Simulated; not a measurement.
Reactions of CH9GeNSi (`[SiH3]N[CH2][GeH3]`).

Isolated molecules relaxed with PBE0-D4/def2-TZVP; ΔE leaves out vibrations. CBS: MP2 limit from def2 TZ/QZ plus the TZ coupled-cluster correction, frozen cores. This one scheme is used for every species. DFT in def2-TZVPP. B3LYP here is the variant with VWN-RPA as its local correlation; programs differ in this. Open shells (•) are unrestricted, without spin–orbit coupling. For Ge outer-core shells are correlated without core-valence functions, which leaves a few kJ/mol of doubt a bond. Scalar relativity is left out up to krypton. Each species was taken in one conformer, which may not be the lowest.

| reaction | ωB97X-V (kcal/mol) | B3LYP-D4 (kcal/mol) | CCSD(T)/CBS(def2) (kcal/mol) |
| --- | --- | --- | --- |
| `[SiH3]N[CH2][GeH3]` + `COB(O)O` → `COB(O)O[SiH3]` + `N[CH2][GeH3]` | -7.4 | -7.2 | -7.5 |
| `[SiH3]N[CH2][GeH3]` → `N[CH2][GeH2][SiH3]` | 6.1 | 6.2 | 6.1 |
| `[SiH3]N[CH2][GeH3]` → `C[N]([SiH3])[GeH3]` | -7.4 | -7.1 | -7.4 |
| `[SiH3]N[CH2][GeH3]` → `NC[SiH2][GeH3]` | 4.2 | 4.4 | 4.5 |
| `[SiH3]N[CH2][GeH3]` → `[CH2][GeH3]`• + `[NH][SiH3]`• | 91.4 | 87.1 | 92.8 |
| `[SiH3]N[CH2][GeH3]` + `CSS` → `CSS[SiH3]` + `N[CH2][GeH3]` | -2.7 | -2.4 | -3.4 |
| `[SiH3]N[CH2][GeH3]` + `O[SiH2]S` → `O[SiH2]S[SiH3]` + `N[CH2][GeH3]` | -3.8 | -3.2 | -4.1 |
| `[SiH3]N[CH2][GeH3]` + H₂ → `CN[SiH3]` + GeH₄ | -11.2 | -10.7 | -9.5 |
| `[SiH3]N[CH2][GeH3]` → `N[CH2][GeH3]` + `[SiH2]` | 69.4 | 66.6 | 67.1 |
| `[SiH3]N[CH2][GeH3]` + `CN=C(F)F` → `FC(F)=N[SiH3]` + `CN[CH2][GeH3]` | -1.6 | -1.2 | -1.4 |

Largest T1 diagnostic: 0.015, for `[NH][SiH3]`•.

Wall-clock times of runs on species here (2 to 13 atoms): PBE0-D4/def2-TZVPP single point (20 runs), 0.05 to 20 s each on 2 to 4 threads, plus one NVIDIA H100 GPU for one of the runs; PBE0-D4/def2-TZVP vibrational analysis (15 runs), 0.15 s to 9.5 min each on 2 to 4 threads. They ran on various AMD EPYC, Arm Neoverse and Intel Xeon processors (where recorded). Some hosts and some GPUs were shared with other jobs. The program was a development build.
